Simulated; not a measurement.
The numbers below are computed, except where a source is named.
Neutral bohrium, 107 electrons, occupied as [Rn] 5f14 6d5 7s2. Code: a radial shooting solver on a logarithmic mesh with Libxc functionals. Model: Dirac Kohn-Sham, PBEsol, spin-unpolarised, spherical densities, finite nucleus; open shells fill j = l - 1/2 first; Fermi nuclear charge, rms radius 5.97 fm (estimated from 0.836 A^(1/3) + 0.57 fm).

Normalised radial functions P(r) = r R(r) (large component), r in bohr:

r            6p1/2    7s1/2
0.0007524   0.0247   0.0337
0.001028    0.0315   0.0395
0.001416    0.0406   0.0455
0.001934    0.0522   0.0510
0.002642    0.0675   0.0551
0.003638    0.0883   0.0563
0.004971    0.1145   0.0523
0.006791    0.1468   0.0407
0.009352    0.1841   0.0186
0.01278     0.2174  -0.0130
0.01745     0.2320  -0.0494
0.02404     0.2010  -0.0773
0.03284     0.0975  -0.0736
0.04486    -0.0808  -0.0221
0.06178    -0.2685   0.0647
0.0844     -0.2964   0.1124
0.1153     -0.0424   0.0439
0.1588      0.3473  -0.1086
0.2169      0.3705  -0.1358
0.2963     -0.1648   0.0605
0.4081     -0.6192   0.2132
0.5575     -0.1929   0.0119
0.7617      0.7176  -0.2926
1.049       1.1245  -0.2265
1.433       0.8159   0.2002
1.958       0.3458   0.5870
2.696       0.0817   0.6637
3.683       0.0104   0.4727
5.032       0.0006   0.2237
6.929       0.0000   0.0659
9.467       0.0000   0.0114

6p1/2: eigenvalue -64.839 eV, 4 radial nodes at r = 0.0394, 0.119, 0.274, 0.597 bohr, <r> = 1.15 bohr, 90 % of the charge inside 1.64 bohr. 7s1/2: eigenvalue -7.084 eV, 6 radial nodes at r = 0.0113, 0.0489, 0.127, 0.274, 0.564, 1.26 bohr, <r> = 2.91 bohr, 90 % of the charge inside 4.28 bohr.

Run time: the run behind this needed 0.2 s of wall time on one thread of Arm Neoverse V2. The host was shared, so the time is rough.
